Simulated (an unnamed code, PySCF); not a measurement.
In(H)2(Me)(SH2) (CH₇InS), SMILES S.[CH3][InH2] (of its parts, which are bonded in the computed structure), neutral, multiplicity 1.

Geometry: PBE-D3(BJ)/def2-SVP. The def2 effective core potentials stand for the cores of In; spin–orbit coupling is left out.

Vertical ionisation energy (IE) and electron affinity (EA) in eV. Rows of orbital energies are one-electron estimates. Where ΔSCF, EOM or ADC give a negative EA the extra electron is unbound and the value depends on the basis.

```csv
level,IE,EA
"−ε(HOMO), −ε(LUMO), B3LYP/def2-TZVP (PySCF)",6.91,0.78
"−ε(HOMO), −ε(LUMO), PBE/def2-TZVP (PySCF)",5.97,1.48
"ΔSCF, PBE0/def2-SVPD (unnamed code), final states of multiplicity 2 and 2",9.11,-0.57
"ΔSCF, PBE/def2-SVPD (unnamed code), final states of multiplicity 2 and 2",8.97,-0.42
```

Problem. What vertical singlet–triplet gap does ΔSCF give with PBE0/def2-SVPD (unnamed code) and with PBE/def2-SVPD (unnamed code)? (Estimate from the structure and the level; the computed values follow.)

Solution. 5.24 and 4.99 eV (triplet above singlet where positive).
